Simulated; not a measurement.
HfCp*H3 (C₁₀H₁₈Hf) was relaxed with PBE-D4 (def2-SVP) in these states: charge +1 doublet, charge -1 doublet, neutral singlet. The geometries follow in no particular order.

In the def2 sets Hf takes a core potential; there is no spin–orbit coupling.

A:

```xyz
29

Hf   -1.490    1.013   -0.464
C     1.618    2.009    0.967
C     0.814    0.845    0.464
C    -0.017   -0.018    1.257
C    -0.348    0.185    2.706
C    -0.487   -1.086    0.422
C    -1.302   -2.271    0.853
C     0.057   -0.885   -0.896
C    -0.143   -1.810   -2.062
C     0.858    0.304   -0.868
C     1.620    0.899   -2.016
H     2.628    1.672    1.291
H     1.136    2.501    1.833
H     1.762    2.781    0.187
H    -1.285   -0.331    2.990
H    -0.464    1.260    2.954
H     0.461   -0.211    3.358
H    -2.005   -2.601    0.063
H    -0.641   -3.135    1.084
H    -1.902   -2.053    1.756
H    -1.186   -2.181   -2.123
H     0.513   -2.703   -1.971
H     0.089   -1.315   -3.024
H     1.255    0.521   -2.990
H     2.703    0.656   -1.941
H     1.540    2.006   -2.034
H    -2.969    0.258    0.415
H    -1.661    0.925   -2.334
H    -1.154    2.765    0.123
```

B:

Cartesian coordinates in Å:
```
Hf -0.8597 0.9069 1.4023
C -2.2004 -1.4994 -0.7720
C -0.9947 -0.6957 -0.3699
C -0.5294 0.5237 -1.0074
C -1.3347 1.3437 -1.9725
C 0.8208 0.7829 -0.5802
C 1.6915 1.9078 -1.0550
C 1.2069 -0.2496 0.3239
C 2.5540 -0.4005 0.9653
C 0.0995 -1.1586 0.4655
C 0.0650 -2.4010 1.3064
H -1.9852 -2.1807 -1.6362
H -3.0466 -0.8505 -1.0773
H -2.5671 -2.1382 0.0573
H -0.9209 2.3670 -2.0747
H -2.3907 1.4551 -1.6363
H -1.3744 0.8906 -2.9929
H 2.4329 2.1985 -0.2830
H 2.2580 1.6360 -1.9789
H 1.0927 2.8130 -1.2799
H 3.0408 0.5839 1.1198
H 3.2440 -1.0226 0.3450
H 2.4731 -0.8771 1.9626
H 0.8548 -2.3847 2.0833
H 0.2017 -3.3312 0.7038
H -0.9075 -2.5108 1.8373
H -0.6426 2.7274 0.8561
H 0.2461 0.4049 2.8826
H -2.5277 1.1594 2.4049
```

C:

```xyz
29

Hf   -1.623    0.421   -0.900
C     0.530    2.476    1.023
C     0.352    1.082    0.552
C    -0.398    0.047    1.216
C    -1.121    0.181    2.524
C    -0.184   -1.163    0.471
C    -0.662   -2.521    0.825
C     0.609   -0.843   -0.729
C     1.007   -1.846   -1.759
C     0.936    0.527   -0.678
C     1.765    1.310   -1.639
H     1.480    2.554    1.606
H    -0.282    2.800    1.702
H     0.625    3.196    0.187
H    -1.892   -0.602    2.656
H    -1.616    1.167    2.626
H    -0.410    0.088    3.373
H    -1.030   -3.079   -0.061
H     0.188   -3.124    1.224
H    -1.448   -2.509    1.602
H     0.150   -2.465   -2.093
H     1.758   -2.550   -1.338
H     1.452   -1.366   -2.649
H     1.992    0.733   -2.555
H     2.730    1.598   -1.168
H     1.270    2.255   -1.946
H    -2.947   -0.891   -0.803
H    -0.997    0.358   -2.620
H    -2.235    2.164   -0.648
```

**Question.** Judge from the bond lengths which geometry belongs to which state (an estimate).

**Answer.** A is the neutral singlet (Hf1–C3 2.489 Å, Hf1–C8 2.486 Å, Hf1–C6 2.490 Å); B is the charge -1 doublet (Hf1–C3 2.393 Å, Hf1–C8 2.602 Å, Hf1–C6 2.602 Å); C is the charge +1 doublet (Hf1–C3 2.539 Å, Hf1–C8 2.571 Å, Hf1–C6 2.541 Å).

At PBE-D4/def2-SVP the highest occupied level of the relaxed charge -1 doublet lies above zero (up to 1.65 eV). By energy differences its removal costs 0.13 eV (each at its own geometry, to the charge 0 singlet, at PBE0-D4/def2-TZVP).

Cost: 3 timed runs behind this (PBE-D4/def2-SVP relaxation; inputs of 29 atoms) took 20 to 64 s of wall time each, on one NVIDIA H100 GPU, with 2 threads of AMD EPYC 7R13. Launch command: `dft run in.yaml --threads 2 --pin off --events-out ev --progress --plain --max-ram 22528MiB --backend cuda --devices 0, --max-vram 18GiB`. The hosts and some GPUs were shared, so the times are rough. The program was a development build.
